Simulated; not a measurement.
C₃H₁₂Cl₆In₃N₃⁻, that is (Cl2In-mu-NHMe)3 with one electron more. The state is a doublet with charge -1. Geometry PBE-D4/def2-SVP; atoms count from 1.

Cartesian coordinates in Å:
```
In 0.414 2.353 0.873
Cl -1.443 -1.697 0.556
Cl 0.022 2.803 3.327
N -1.736 1.679 0.345
C -2.678 1.408 1.441
In -1.386 0.113 -1.176
Cl -3.226 -0.043 -2.733
Cl 0.261 2.058 -1.972
N 0.313 -1.009 -2.128
C 0.001 -2.375 -2.578
In 1.933 -0.818 -0.661
Cl 2.582 -3.055 -0.029
Cl 3.863 0.321 -1.531
N 1.253 0.210 1.141
C 2.271 0.148 2.209
H -2.061 2.483 -0.214
H -2.543 2.132 2.275
H -2.483 0.394 1.841
H -3.735 1.435 1.097
H 0.582 -0.400 -2.916
H 0.885 -2.883 -3.019
H -0.821 -2.363 -3.326
H -0.337 -2.969 -1.708
H 0.424 -0.346 1.429
H 3.190 0.674 1.880
H 2.552 -0.901 2.448
H 1.902 0.648 3.130
```

In the def2 sets In takes a core potential; there is no spin–orbit coupling. Single mean-field runs in def2-TZVP are fitted with def2-universal-jkfit.

**Question.** Estimate the Mulliken populations from the PBE0/def2-TZVP orbitals of the program.

**Answer.** 
```csv
atom,charge (e),spin (α − β)
In1,0.64,0.70
Cl2,-0.49,0.00
Cl3,-0.52,0.12
N4,-0.59,0.04
C5,-0.28,0.00
In6,0.84,0.01
Cl7,-0.47,0.00
Cl8,-0.45,0.06
N9,-0.57,0.00
C10,-0.30,0.00
In11,0.95,0.00
Cl12,-0.48,0.00
Cl13,-0.46,0.00
N14,-0.60,0.05
C15,-0.33,0.00
H16,0.26,0.00
H17,0.15,0.00
H18,0.15,0.00
H19,0.12,0.00
H20,0.27,0.00
H21,0.13,0.00
H22,0.14,0.00
H23,0.17,0.00
H24,0.26,0.00
H25,0.15,0.00
H26,0.15,0.00
H27,0.16,0.00
```
Mulliken values depend strongly on the basis.

**Question.** Where does the spin sit?

**Answer.** Summed by element: In 0.71, Cl 0.18, N 0.10, C 0.00, H 0.01, of 1 unpaired in all. Largest on single atoms: In1 0.70, Cl3 0.12, Cl8 0.06.

**Question.** And the Mayer bond orders between heavy atoms (over 0.3)?

**Answer.** In1–Cl3 0.74 (2.53 Å); In1–N4 0.48 (2.31 Å); In1–Cl8 0.33 (2.86 Å); In1–N14 0.45 (2.32 Å); Cl2–In6 0.72 (2.51 Å); N4–C5 0.97 (1.47 Å); N4–In6 0.60 (2.21 Å); In6–Cl7 0.85 (2.42 Å); In6–Cl8 0.49 (2.67 Å); In6–N9 0.54 (2.25 Å); N9–C10 0.98 (1.47 Å); N9–In11 0.60 (2.19 Å); In11–Cl12 0.83 (2.41 Å); In11–Cl13 0.86 (2.40 Å); In11–N14 0.59 (2.18 Å); N14–C15 1.00 (1.48 Å).
